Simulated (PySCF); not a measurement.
Ga(H)(Cl)2(NH3) (Cl2GaH4N), SMILES N.[Cl][GaH][Cl] (of its parts, which are bonded in the computed structure), neutral, multiplicity 1.

Geometry: PBE0-D3(BJ)/def2-SVP. The structure was generated by enumeration; whether it is a known compound was not checked.

Calculation: PBE0-D3(BJ)/def2-SVP in PySCF 2.14.0.

Frequencies are harmonic and unscaled.

| mode | ν (cm⁻¹) | IR (km/mol) | moving atoms (share of kinetic energy) |
|---|---|---|---|
| 1 | 113 | 0.0 | H 99 % |
| 2 | 127 | 7.9 | Cl 74 %, Ga 18 % |
| 3 | 129 | 3.0 | N 43 %, Cl 24 %, H 24 %, Ga 9 % |
| 4 | 151 | 10.8 | Ga 32 %, Cl 30 %, N 22 %, H 16 % |
| 5 | 367 | 30.9 | N 33 %, Cl 31 %, Ga 26 %, H 9 % |
| 6 | 395 | 9.5 | Cl 45 %, N 30 %, Ga 17 % |
| 7 | 406 | 77.1 | Cl 61 %, Ga 37 % |
| 8 | 536 | 36.9 | H 93 % |
| 9 | 590 | 12.7 | H 92 % |
| 10 | 669 | 153.1 | H 86 %, N 10 % |
| 11 | 678 | 101.5 | H 85 %, N 13 % |
| 12 | 1193 | 218.7 | H 83 %, N 17 % |
| 13 | 1604 | 25.6 | H 95 % |
| 14 | 1624 | 20.7 | H 95 % |
| 15 | 2027 | 155.9 | H 99 % |
| 16 | 3481 | 21.6 | H 98 % |
| 17 | 3611 | 69.6 | H 92 %, N 8 % |
| 18 | 3631 | 61.7 | H 92 %, N 8 % |
